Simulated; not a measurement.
Species: CH2NO (charge 1, multiplicity 1), formula CH2NO.

Task: How many basis functions does frozen-core CCSD(T)/cc-pVTZ // M06-2X/def2-TZVP use, how many core orbitals are frozen, and how many electrons are correlated?

Result: 118 basis functions and 3 frozen orbitals, which leaves 16 correlated electrons. Core time is of the order of seconds.
